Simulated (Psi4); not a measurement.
HBe, charge +1, singlet, at a GFN2-xTB geometry (such geometries of metal compounds can be far from the true shape).

Psi4 was given this input:
```
memory 2 GB

molecule {
1 1
  Be   -0.00000000   -0.00000000   -0.27954705
  H     0.00000000    0.00000000    1.11818818
}

set basis def2-svp

energy('pbe')
print_variables()
```

What total energy does Psi4 with PBE/def2-SVP give?

-14.888134 Ha

Estimate the nuclear repulsion energy that PBE/def2-SVP returns for this input.

1.5144 Eh

What number of basis functions does PBE/def2-SVP give?

14
